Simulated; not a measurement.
Kinetic energies: the exact non-interacting value of the Kohn-Sham orbitals and orbital-free approximations, in hartree. Species: Ac3+ [Rn]; At2+ [Hg] 6p3; P [Ne] 3s2 3p3; Se+ [Ar] 3d10 4s2 4p3; Rf2+ [Rn] 5f14 7s2. Calculated with a radial shooting solver on a logarithmic mesh with Libxc functionals: non-relativistic Kohn-Sham, exchange-only B88, spin-polarised, spherical densities, point nucleus. Every spin shell is full or empty, so the densities are truly spherical. Functionals are evaluated on that one density, not self-consistently.

functional         Ac3+     At2+        P      Se+     Rf2+
exact           23721.1  21266.0  340.711  2399.66  34336.1
Thomas-Fermi      22667    20306   315.57   2255.3    32884
von Weizsacker   8101.4   7375.8   210.90   1134.6    11124
TF + vW           30768    27682   526.47   3389.9    44008
TF + vW/9         23567    21126   339.00   2381.3    34120
TF + vW/5         24287    21781   357.75   2482.2    35109
LC94              23731    21274   341.33   2399.6    34350
revAPBEK          23766    21307   343.05   2406.9    34396
Perdew 92         23568    21127   339.05   2381.6    34122
Thakkar           23533    21099   340.68   2387.7    34048
Pearson           23533    21094   335.26   2372.5    34077
LKT               27350    24576   447.56   2934.1    39290
Ernzerhof         23614    21169   341.21   2389.9    34182

Time and hardware: 5 timed runs behind this needed 0.15 to 0.37 s of wall time each (median 0.35 s), on one thread (processor not recorded).
